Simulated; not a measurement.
Molecular dynamics of ClFH4O2Si

The input (input.yaml):

```yaml
crystal:
  periodic: [false, false, false]
  atoms:
    - { symbol: Si, position_ang: [0.007502, -0.242026, -0.071572] }
    - { symbol: H, position_ang: [0.698703, 0.345219, 1.344623] }
    - { symbol: F, position_ang: [1.436817, -0.102505, -0.824471] }
    - { symbol: O, position_ang: [-1.055274, 1.015491, -0.027582] }
    - { symbol: H, position_ang: [-1.728328, 0.962878, -0.721581] }
    - { symbol: Cl, position_ang: [-0.957756, -1.466363, -1.527285] }
    - { symbol: O, position_ang: [-0.00653, -1.580207, 1.161798] }
    - { symbol: H, position_ang: [0.183363, -2.518845, 0.982571] }
    - { symbol: H, position_ang: [0.592704, -0.72724, 1.650601] }
basis:
  gaussian: { orbitals: def2-SVP }
hamiltonian:
  xc: b3lyp
  dispersion: d4
md:
  timestep: 0.5
  n_steps: 200
  ensemble: nve
  temperature: 100.0
  initial_velocities: maxwell_boltzmann
  seed: 10384
```

Launched with:

```bash
$ dft run input.yaml --threads 2 --pin off --max-ram 3072MiB --backend cpu --events-out ev --progress --plain --runs-dir out
```

It starts at the highest image of a converged band. Of that band: Neighbouring images differ by up to 1.9 eV, so the band resolves the path poorly. A vibrational analysis at the climbing image gives one clearly imaginary mode, 1348i cm⁻¹: a first-order saddle point.

Output, in part (step lines, the closing report, with atoms numbered from 0):

```
md step     0: t =     0.00 fs  T =   100.0 K  F+E_penalty+E_count = -27268.50367223 eV  E_kin = 0.090482 eV  conserved = -27268.41319023 eV  (25 SCF iters)
md step     1: t =     0.50 fs  T =    98.7 K  F+E_penalty+E_count = -27268.50245696 eV  E_kin = 0.089284 eV  conserved = -27268.41317267 eV  (24 SCF iters)
md step     2: t =     1.00 fs  T =    95.1 K  F+E_penalty+E_count = -27268.49912734 eV  E_kin = 0.086007 eV  conserved = -27268.41311992 eV  (24 SCF iters)
md step     3: t =     1.50 fs  T =    90.0 K  F+E_penalty+E_count = -27268.49452213 eV  E_kin = 0.081467 eV  conserved = -27268.41305478 eV  (24 SCF iters)
md step     4: t =     2.00 fs  T =    84.7 K  F+E_penalty+E_count = -27268.48967426 eV  E_kin = 0.076672 eV  conserved = -27268.41300242 eV  (23 SCF iters)
md step     5: t =     2.50 fs  T =    80.1 K  F+E_penalty+E_count = -27268.48541786 eV  E_kin = 0.072438 eV  conserved = -27268.41297951 eV  (23 SCF iters)
md step     6: t =     3.00 fs  T =    76.4 K  F+E_penalty+E_count = -27268.48212474 eV  E_kin = 0.069136 eV  conserved = -27268.41298840 eV  (24 SCF iters)
md step     7: t =     3.50 fs  T =    73.7 K  F+E_penalty+E_count = -27268.47966884 eV  E_kin = 0.066652 eV  conserved = -27268.41301657 eV  (23 SCF iters)
[... lines left out ...]
Total energy: -27269.54873230 eV, -1002.1374319480 hartree
Atom 0 at    -0.131359     0.166959    -0.272930 Å, force    -0.703267    -1.543696     1.345915 eV/Å
Atom 1 at    -0.273150    -0.005879     1.208863 Å, force     0.181829     0.197118    -0.591236 eV/Å
Atom 2 at     1.376093     0.377512    -0.729215 Å, force     1.182131    -0.624649    -0.307489 eV/Å
Atom 3 at    -0.821957     1.541806    -0.733833 Å, force    -1.203720     0.894848    -0.425561 eV/Å
Atom 4 at    -1.017009     1.727483    -1.659408 Å, force     0.020555     0.031213     0.019017 eV/Å
Atom 5 at    -1.025371    -1.581946    -1.098679 Å, force     0.392177     0.972308    -0.177001 eV/Å
Atom 6 at     0.281095    -2.940706     1.223351 Å, force     0.897021     1.280217     0.178099 eV/Å
Atom 7 at    -0.350621    -3.375883     0.656483 Å, force    -0.317057    -0.683990     0.180371 eV/Å
Atom 8 at     0.510192    -3.421005     2.024346 Å, force    -0.449668    -0.523370    -0.222114 eV/Å
Dipole moment:    -0.257748    -0.168972    -0.003134 e Å
```

The steps, from the saved trajectory:

```
time (fs)  T (K)  potential energy less start (eV)  conserved less start (meV/atom)
        0    100                             0.000                             0.00
        3     76                             0.022                             0.02
        6     64                             0.033                             0.03
        9     88                             0.010                             0.01
       12    124                            -0.021                             0.03
       15    243                            -0.129                             0.04
       18    449                            -0.316                            -0.02
       21    548                            -0.406                            -0.03
       24    590                            -0.443                             0.04
       27    769                            -0.606                            -0.04
       30    798                            -0.632                            -0.01
       33    783                            -0.618                             0.02
       36    810                            -0.642                            -0.02
       39    796                            -0.630                             0.01
       42    817                            -0.649                            -0.05
       45    667                            -0.513                             0.05
       48    696                            -0.539                            -0.01
       51    749                            -0.588                            -0.04
       54    709                            -0.550                             0.03
       57    760                            -0.598                            -0.02
       60    791                            -0.625                             0.03
       63    922                            -0.744                            -0.04
       66    923                            -0.744                             0.01
       69   1031                            -0.842                             0.00
       72   1189                            -0.986                            -0.04
       75   1165                            -0.963                             0.01
       78   1197                            -0.993                            -0.03
       81   1194                            -0.989                             0.04
       84   1293                            -1.080                            -0.06
       87   1249                            -1.039                             0.01
       90   1315                            -1.099                             0.02
       93   1450                            -1.222                            -0.08
       96   1339                            -1.121                             0.01
       99   1282                            -1.070                            -0.02
```

The run went to its last step. The conserved energy stayed within 0.088 meV per atom of its start (net change -0.026 meV per atom), so the integration is sound. The kinetic energy rose, since the run started high on the potential surface and went downhill. It ends in pieces (ClFH2OSi + H2O), so much of that is their flight and rotation, not heat. A run of 0.1 ps of so small a system gives no equilibrium averages. The orbitals stay closed-shell, which can raise the energy where a bond breaks towards radicals; this wasn't checked here.

Between its relaxed ends the band would form Si1–O7, H2–H9 and break Si1–H2, O7–H9. These pairs go: Si1–O7 1.82 → 3.47 Å, H2–H9 1.12 → 3.60 Å, Si1–H2 1.68 → 1.50 Å, O7–H9 1.15 → 0.96 Å. In the last frame they stand as before the step (other bonds may differ from the relaxed reactants and products). It ends as ClFH2OSi + H2O. Pairs count as bonded within 1.25 times the sum of covalent radii (0.12 Å more for H–H).

Last frame:

```xyz
9
Properties=species:S:1:pos:R:3
Si -0.131 0.167 -0.273
H -0.273 -0.006 1.209
F 1.376 0.378 -0.729
O -0.822 1.542 -0.734
H -1.017 1.728 -1.659
Cl -1.025 -1.582 -1.099
O 0.281 -2.941 1.223
H -0.351 -3.376 0.656
H 0.510 -3.421 2.024
```

The run took 9.3 min on 2 threads of AMD EPYC 7R43 64-Core Processor (Zen 3), on a shared host, peak memory 0.23 GiB.
